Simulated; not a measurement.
The gradient vanishes at this geometry of VF5 (point group C4v).

```xyz
6

V      0.0000     0.0000     0.0244
F      0.0000     0.0000     1.7124
F      1.6734     0.0000    -0.4342
F      0.0000     1.6734    -0.4342
F     -1.6734     0.0000    -0.4342
F      0.0000    -1.6734    -0.4342
```
Charge 0, spin multiplicity 1.

Task: A frequency calculation with B3LYP (VWN5)-D3(BJ)/def2-TZVP, restricted follows. What does it show?

Result: First-order saddle, 74i cm⁻¹. Modes (cm⁻¹): 74i, 234, 234, 296, 319, 319, 402, 595, 728, 784, 784, 846. The lowest imaginary mode moves mainly F4, F3, F6, F5. Stepping along it and relaxing lowers the energy by 7.91 kJ/mol: the bonds are kept, in a shape that is trigonal bipyramidal (that point against this one: sorted bond angles differing by up to 31°), and the point group is then D3h (minimum). The finite-difference Hessian keeps the D3 coordination weights fixed.
